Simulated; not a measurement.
All-electron atom: Ce4+ in [Kr] 4d10 5s1 5p6 6p1 (not the ground configuration).

Calculated with a radial shooting solver on a logarithmic mesh with Libxc functionals: scalar-relativistic Kohn-Sham, PBE, spin-polarised, spherical densities, point nucleus; open shells are filled with parallel spins first (spin-orbit coupling, left out, can overturn this in heavy ions).

Energy parts (hartree):
| part | energy |
|---|---|
| total | -8855.6738 |
| kinetic | 9387.0061 |
| electron-nucleus | -21350.3420 |
| Hartree | 3315.0226 |
| exchange-correlation | -207.3604 |

Orbitals (lengths in bohr, moments of r in powers of bohr; r(max) is where P^2 peaks):
orbital  occ.  eigenvalue (hartree)   r(max)
1s up       1             -1481.874  0.01574
1s down     1             -1481.870  0.01574
2s up       1             -238.9188  0.08906
2s down     1             -238.9161  0.08906
2p up       3             -214.1671  0.07168
2p down     3             -214.1640  0.07168
3s up       1             -53.02409   0.2546
3s down     1             -53.02012   0.2546
3p up       3             -45.15382   0.2493
3p down     3             -45.14967   0.2493
3d up       5             -33.97653   0.2053
3d down     5             -33.97262   0.2053
4s up       1             -12.26801   0.5921
4s down     1             -12.25995   0.5922
4p up       3              -9.68733   0.6177
4p down     3              -9.67857   0.6178
4d up       5              -5.96903   0.6490
4d down     5              -5.95722   0.6490
5s up       1              -3.14236    1.333
5s down     0              -3.09817    1.333
5p up       3              -2.42870    1.471
5p down     3              -2.38663    1.474
5d up       0              -1.47536    1.802
5d down     0              -1.43915    1.808
6s up       0              -1.20010    2.889
6s down     0              -1.16009    2.873
6p up       1              -0.98957    3.278
6p down     0              -0.94187    3.236

The highest occupied level is 6p up at -26.927 eV. The configuration is held as typed, so some empty levels lie below it. Summed over all electrons, <r^2> = 44.30 bohr^2, which gives a Langevin (diamagnetic) susceptibility term of -35.1 x 10^-6 cm^3/mol.

The run behind this took 0.28 s on one thread (processor not recorded).
